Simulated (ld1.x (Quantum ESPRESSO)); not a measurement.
## Building the TM potential for Eu (PBE, scalar-relativistic).

Input for ld1.x (Quantum ESPRESSO) 7.5:

```
&input
   title='Eu', zed=63., rel=1, dft='PBE', iswitch=3,
   config='[Xe] 4f7 5d0.5 6s1.5 6p0',
   nld=3, rlderiv=3.35, eminld=-5.0, emaxld=5.0, deld=0.02
 /
 &inputp
   pseudotype=2, tm=.true., lloc=0,
   nlcc=.true., new_core_ps=.true., rcore=1.55,
   file_pseudopw='Eu.UPF', file_wfcaegen='ae.wfc', file_wfcncgen='nc.wfc', file_beta='beta', file_chi='chi'
 /
3
5P  2  1   6.00   0.00  2.25  2.25  0.0
5D  3  2   0.50   0.00  3.10  3.10  0.0
5S  1  0   2.00   0.00  1.90  1.90  0.0
 &test
   configts(1)='5s2 5p6 5d0.5 6s1.5 6p0'
 /
```

Command:

```bash
ld1.x < Eu.in > Eu.out
```

The program printed (shortened: banner, matrices, multipoles, cross overlaps and the repeated all-electron block are left out):

```
Program LD1 v.7.5
     --------------------------- All-electron run ----------------------------

     Eu
     scalar relativistic calculation

     atomic number is 63.00
     dft =PBE   lsd =0 sic =0 latt =0  beta=0.20 tr2=1.0E-14
     Exchange-correlation= PBE
                           (   1   4   3   4   0   0   0)
     mesh =1261 r(mesh) = 100.16965 a.u. xmin = -7.00 dx = 0.01250
     1 Ry =  13.60569312 eV, c = 137.03599908

     n l     nl                  e(Ry)          e(Ha)          e(eV)
     1 0     1S 1( 2.00)     -3555.1995     -1777.5998    -48370.9538
     2 0     2S 1( 2.00)      -583.7726      -291.8863     -7942.6307
     2 1     2P 1( 6.00)      -520.0803      -260.0401     -7076.0526
     3 0     3S 1( 2.00)      -128.4328       -64.2164     -1747.4173
     3 1     3P 1( 6.00)      -108.6147       -54.3073     -1477.7777
     4 0     4S 1( 2.00)       -25.4658       -12.7329      -346.4796
     4 1     4P 1( 6.00)       -18.9477        -9.4738      -257.7964
     3 2     3D 1(10.00)       -82.1344       -41.0672     -1117.4960
     5 0     5S 1( 2.00)        -3.2392        -1.6196       -44.0715
     5 1     5P 1( 6.00)        -1.7067        -0.8534       -23.2212
     4 2     4D 1(10.00)        -9.8703        -4.9352      -134.2924
     4 3     4F 1( 7.00)        -0.1596        -0.0798        -2.1717
     5 2     5D 1( 0.50)        -0.0928        -0.0464        -1.2623
     6 0     6S 1( 1.50)        -0.2522        -0.1261        -3.4311
     6 1     6P 1( 0.00)        -0.0819        -0.0410        -1.1149

     final scf error:  2.2E-15 reached in  33 iterations

     Etot =  -21688.056553 Ry,  -10844.028277 Ha, -295081.041895 eV

     Ekin =   23237.036118 Ry,   11618.518059 Ha,  316155.982509 eV
     Encl =  -52867.762644 Ry,  -26433.881322 Ha, -719302.554638 eV
     Eh   =    8426.713213 Ry,    4213.356607 Ha,  114651.274018 eV
     Exc  =    -484.043240 Ry,    -242.021620 Ha,   -6585.743784 eV

     normalization and overlap integrals

     s(1S/1S) =  1.000000  <r> =   0.0223  <r2> =    0.0007  r(max) =   0.0142
     s(2S/2S) =  1.000000  <r> =   0.0951  <r2> =    0.0107  r(max) =   0.0806
     s(2P/2P) =  1.000000  <r> =   0.0839  <r2> =    0.0086  r(max) =   0.0652
     s(3S/3S) =  1.000000  <r> =   0.2495  <r2> =    0.0711  r(max) =   0.2275
     s(3P/3P) =  1.000000  <r> =   0.2480  <r2> =    0.0713  r(max) =   0.2247
     s(4S/4S) =  1.000000  <r> =   0.5660  <r2> =    0.3615  r(max) =   0.5256
     s(4P/4P) =  1.000000  <r> =   0.5993  <r2> =    0.4085  r(max) =   0.5526
     s(3D/3D) =  1.000000  <r> =   0.2259  <r2> =    0.0600  r(max) =   0.1839
     s(5S/5S) =  1.000000  <r> =   1.3820  <r2> =    2.1512  r(max) =   1.2298
     s(5P/5P) =  1.000000  <r> =   1.6342  <r2> =    3.0444  r(max) =   1.4111
     s(4D/4D) =  1.000000  <r> =   0.6540  <r2> =    0.4965  r(max) =   0.5737
     s(4F/4F) =  1.000001  <r> =   0.9832  <r2> =    1.3773  r(max) =   0.5956
     s(5D/5D) =  1.000000  <r> =   3.5716  <r2> =   16.4798  r(max) =   2.1855
     s(6S/6S) =  1.000000  <r> =   4.3428  <r2> =   21.5159  r(max) =   3.6487
     s(6P/6P) =  1.000000  <r> =   6.2549  <r2> =   45.2633  r(max) =   5.0499

     ------------------------ End of All-electron run ------------------------

     --------------------- Generating NC pseudopotential ---------------------

      Generating local pot.: lloc=0, matching radius rcloc =   1.9000

      Computing core charge for nlcc:

       r > 1.56 : true rho core
      Core charge pseudized with two Bessel functions
      Integrated core pseudo-charge :   8.51

      Wfc   5P  rcut= 2.241  Using Troullier-Martins method

      Wfc   5D  rcut= 3.101  Using Troullier-Martins method

     ------------------- End of pseudopotential generation -------------------

     Computing logarithmic derivative in   3.36401
     Computing logarithmic derivative in   3.36401
     Computing the partial wave expansion
       no projector for channel:   0
     R is outside the sphere for l=    1 j= 0.00
     R is outside the sphere for l=    2 j= 0.00

     ---------------------- Testing the pseudopotential ----------------------

     Eu
     scalar relativistic calculation

     atomic number is 63.00   valence charge is 10.00
     dft =PBE   lsd =0 sic =0 latt =0  beta=0.20 tr2=1.0E-14
     mesh =1261 r(mesh) = 100.16965 xmin = -7.00 dx = 0.01250

     n l     nl             e AE (Ry)        e PS (Ry)    De AE-PS (Ry)
     1 0     5S   1( 2.00)       -3.23919       -3.23920        0.00000
     2 1     5P   1( 6.00)       -1.70673       -1.70673        0.00000
     3 2     5D   1( 0.50)       -0.09278       -0.09278       -0.00000
     2 0     6S   1( 1.50)       -0.25218       -0.27153        0.01934  !
     3 1     6P   1( 0.00)       -0.08195       -0.08288        0.00093

     eps = 8.3E-15  iter = 18

     Etot =  -21688.056553 Ry,  -10844.028277 Ha, -295081.041895 eV
     Etotps =   -72.497534 Ry,     -36.248767 Ha,    -986.379204 eV

     Ekin =      16.641579 Ry,       8.320790 Ha,     226.420217 eV
     Encl =    -116.229685 Ry,     -58.114842 Ha,   -1581.385421 eV
     Ehrt =      47.181781 Ry,      23.590891 Ha,     641.940837 eV
     Ecxc =     -20.881564 Ry,     -10.440782 Ha,    -284.108156 eV
     (Ecc =      -9.637167 Ry,      -4.818583 Ha,    -131.120333 eV)
     Epseu=       0.790354 Ry,       0.395177 Ha,      10.753319 eV

     ---------------------- End of pseudopotential test ----------------------
```

ld1.x takes every shell without a wave as core, so the model core holds the 6s electrons as well and exchange and correlation see them twice. This cancels in the reference configuration, but the file is broken for other ones, and its errors say nothing about a proper core correction.

Generation and configuration tests took about 1.7 s on one core of a shared server CPU.

Transferability test of the new file with ld1.x, input:

```
&input
   title='Eu', zed=63., rel=1, dft='PBE', iswitch=2,
   config='[Xe] 4f7 5d0.5 6s1.5 6p0'
 /
 &test
   file_pseudo='Eu.UPF', nconf=8,
   configts(1)='5s2 5p6 5d0.5 6s1.5 6p0',
   configts(2)='5s2 5p6 5d0 6s2 6p0',
   configts(3)='5s2 5p6 5d0 6s1 6p0',
   configts(4)='5s2 5p6 5d0 6s0 6p0',
   configts(5)='5s2 5p5 5d0 6s2 6p0',
   configts(6)='5s2 5p6 5d0 6s1.5 6p0',
   configts(7)='5s2 5p6 5d0 6s0 6p1',
   configts(8)='5s2 5p6 5d0 6s0 6p2'
 /
```

```bash
ld1.x < Eu.test.in > Eu.test.out
```

Pseudopotential blocks of its output, shortened (energy terms left out):

```
     ---------------------- Testing the pseudopotential ----------------------

     n l     nl             e AE (Ry)        e PS (Ry)    De AE-PS (Ry)
     1 0     5S   1( 2.00)       -3.23919       -3.23920        0.00000
     2 1     5P   1( 6.00)       -1.70673       -1.70673        0.00000
     3 2     5D   1( 0.50)       -0.09278       -0.09278       -0.00000
     2 0     6S   1( 1.50)       -0.25218       -0.27153        0.01934  !
     3 1     6P   1( 0.00)       -0.08195       -0.08288        0.00093

     eps = 8.0E-15  iter = 18

     Etot =  -21688.056553 Ry,  -10844.028277 Ha, -295081.041895 eV
     Etotps =   -72.497534 Ry,     -36.248767 Ha,    -986.379204 eV

     ---------------------- End of pseudopotential test ----------------------

          ---------------------- Testing the pseudopotential ----------------------

     n l     nl             e AE (Ry)        e PS (Ry)    De AE-PS (Ry)
     1 0     5S   1( 2.00)       -3.28277       -3.27695       -0.00582  !
     2 1     5P   1( 6.00)       -1.74730       -1.74226       -0.00503  !
     3 2     5D   1( 0.00)       -0.11443       -0.11032       -0.00410
     2 0     6S   1( 2.00)       -0.26626       -0.28226        0.01600  !
     3 1     6P   1( 0.00)       -0.08792       -0.08600       -0.00192

     eps = 6.9E-15  iter = 20

     Etot =  -21688.134426 Ry,  -10844.067213 Ha, -295082.101416 eV
     Etotps =   -72.585307 Ry,     -36.292653 Ha,    -987.573406 eV
     dEtot_ae =      -0.077873 Ry
     dEtot_ps =      -0.087772 Ry,   Delta E=       0.009899 Ry

     ---------------------- End of pseudopotential test ----------------------

          ---------------------- Testing the pseudopotential ----------------------

     n l     nl             e AE (Ry)        e PS (Ry)    De AE-PS (Ry)
     1 0     5S   1( 2.00)       -3.74202       -3.77677        0.03475  !
     2 1     5P   1( 6.00)       -2.20537       -2.23666        0.03129  !
     3 2     5D   1( 0.00)       -0.52385       -0.54804        0.02419  !
     2 0     6S   1( 1.00)       -0.62670       -0.67974        0.05304  !
     3 1     6P   1( 0.00)       -0.39243       -0.41934        0.02691  !

     eps = 9.8E-16  iter = 15

     Etot =  -21687.692061 Ry,  -10843.846031 Ha, -295076.082731 eV
     Etotps =   -72.109400 Ry,     -36.054700 Ha,    -981.098367 eV
     dEtot_ae =       0.364492 Ry
     dEtot_ps =       0.388134 Ry,   Delta E=      -0.023643 Ry

     ---------------------- End of pseudopotential test ----------------------

          ---------------------- Testing the pseudopotential ----------------------

     n l     nl             e AE (Ry)        e PS (Ry)    De AE-PS (Ry)
     1 0     5S   1( 2.00)       -4.28010       -4.36553        0.08543  !
     2 1     5P   1( 6.00)       -2.73905       -2.81507        0.07602  !
     3 2     5D   1( 0.00)       -1.00115       -1.06077        0.05961  !
     2 0     6S   1( 0.00)       -1.02646       -1.12987        0.10341  !
     3 1     6P   1( 0.00)       -0.72712       -0.80870        0.08158  !

     eps = 8.1E-15  iter = 18

     Etot =  -21686.866256 Ry,  -10843.433128 Ha, -295064.847080 eV
     Etotps =   -71.208473 Ry,     -35.604236 Ha,    -968.840631 eV
     dEtot_ae =       1.190297 Ry
     dEtot_ps =       1.289061 Ry,   Delta E=      -0.098764 Ry

     ---------------------- End of pseudopotential test ----------------------

          ---------------------- Testing the pseudopotential ----------------------

     n l     nl             e AE (Ry)        e PS (Ry)    De AE-PS (Ry)
     1 0     5S   1( 2.00)       -4.08041       -4.12995        0.04954  !
     2 1     5P   1( 5.00)       -2.51012       -2.55005        0.03992  !
     3 2     5D   1( 0.00)       -0.71453       -0.73025        0.01572  !
     2 0     6S   1( 2.00)       -0.73716       -0.78741        0.05024  !
     3 1     6P   1( 0.00)       -0.46400       -0.47486        0.01086  !

     eps = 7.7E-15  iter = 12

     Etot =  -21686.017989 Ry,  -10843.008994 Ha, -295053.305816 eV
     Etotps =   -70.447702 Ry,     -35.223851 Ha,    -958.489808 eV
     dEtot_ae =       2.038564 Ry
     dEtot_ps =       2.049833 Ry,   Delta E=      -0.011269 Ry

     ---------------------- End of pseudopotential test ----------------------

          ---------------------- Testing the pseudopotential ----------------------

     n l     nl             e AE (Ry)        e PS (Ry)    De AE-PS (Ry)
     1 0     5S   1( 2.00)       -3.50139       -3.51443        0.01304  !
     2 1     5P   1( 6.00)       -1.96562       -1.97758        0.01195  !
     3 2     5D   1( 0.00)       -0.30942       -0.31830        0.00888  !
     2 0     6S   1( 1.50)       -0.44062       -0.47337        0.03275  !
     3 1     6P   1( 0.00)       -0.23383       -0.24410        0.01028  !

     eps = 3.7E-15  iter = 18

     Etot =  -21687.958331 Ry,  -10843.979166 Ha, -295079.705522 eV
     Etotps =   -72.397100 Ry,     -36.198550 Ha,    -985.012727 eV
     dEtot_ae =       0.098222 Ry
     dEtot_ps =       0.100434 Ry,   Delta E=      -0.002213 Ry

     ---------------------- End of pseudopotential test ----------------------

          ---------------------- Testing the pseudopotential ----------------------

     n l     nl             e AE (Ry)        e PS (Ry)    De AE-PS (Ry)
     1 0     5S   1( 2.00)       -3.83637       -3.89559        0.05922  !
     2 1     5P   1( 6.00)       -2.29765       -2.34932        0.05167  !
     3 2     5D   1( 0.00)       -0.59438       -0.62850        0.03412  !
     2 0     6S   1( 0.00)       -0.67915       -0.73840        0.05925  !
     3 1     6P   1( 1.00)       -0.44195       -0.46523        0.02328  !

     eps = 9.5E-15  iter = 17

     Etot =  -21687.456187 Ry,  -10843.728094 Ha, -295072.873505 eV
     Etotps =   -71.842619 Ry,     -35.921309 Ha,    -977.468627 eV
     dEtot_ae =       0.600366 Ry
     dEtot_ps =       0.654915 Ry,   Delta E=      -0.054550 Ry

     ---------------------- End of pseudopotential test ----------------------

          ---------------------- Testing the pseudopotential ----------------------

     n l     nl             e AE (Ry)        e PS (Ry)    De AE-PS (Ry)
     1 0     5S   1( 2.00)       -3.47462       -3.51368        0.03906  !
     2 1     5P   1( 6.00)       -1.93649       -1.96925        0.03276  !
     3 2     5D   1( 0.00)       -0.25182       -0.26837        0.01655  !
     2 0     6S   1( 0.00)       -0.36517       -0.40048        0.03531  !
     3 1     6P   1( 2.00)       -0.16672       -0.16626       -0.00046

     eps = 7.0E-15  iter = 14

     Etot =  -21687.757352 Ry,  -10843.878676 Ha, -295076.971059 eV
     Etotps =   -72.153668 Ry,     -36.076834 Ha,    -981.700660 eV
     dEtot_ae =       0.299201 Ry
     dEtot_ps =       0.343867 Ry,   Delta E=      -0.044666 Ry

     ---------------------- End of pseudopotential test ----------------------
```
